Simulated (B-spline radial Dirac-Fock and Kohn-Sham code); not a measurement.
## Core and valence levels of Ac⁷⁷⁺

System: the Ac⁷⁷⁺ ion, [Ne] 3s2; nuclear rms radius 5.6697 fm (A = 227).

Input file task.json (cfg lists n, l and occupation; rrms is the nuclear radius in fm):

```json
{"items": [{
  "Z": 89,
  "q": 77,
  "cfg": [[1, 0, 2], [2, 0, 2], [2, 1, 6], [3, 0, 2]],
  "A": 227,
  "rrms": 5.6697,
  "do": ["binding"]
}]}
```

Run with: `python xray_run.py task.json out`

Level of theory: Dirac-Fock energy differences between relaxed states, corrected for Breit and QED terms; a radial atomic solver. Correlation and solid-state effects are left out. Energies are counted from the vacuum level.

All terms are in eV, carry their sign (relaxation lowers the binding energy) and add up to the binding energy; ⟨r⟩ is the mean radius of the orbital in the initial state.

```tsv
subshell	−ε (Koopmans)	relaxation	Breit	QED	binding energy	⟨r⟩ (bohr)
K	115062.5	-29.94	-412.96	-228.52	114391.1	0.014
L1	27122.2	-4.23	-48.99	-38.31	27030.7	0.059
L2	26445.6	-6.81	-82.43	-2.92	26353.5	0.048
L3	23095.6	-4.46	-42.75	-5.31	23043.1	0.057
M1	11050.4	-0.28	-12.63	-10.63	11026.9	0.143
```

For the deepest level, K (1s), the Breit terms make up -0.361 % of the binding energy, QED -0.200 % and orbital relaxation -0.026 %.

Going to the tabulated ground configuration of the next ion removes an electron from M1 (3s), computed at 11026.9 eV. NIST lists 11030 ± 120 eV as the ionisation energy of this species (theoretical), +3.15 eV from the computed value, within the stated uncertainty.
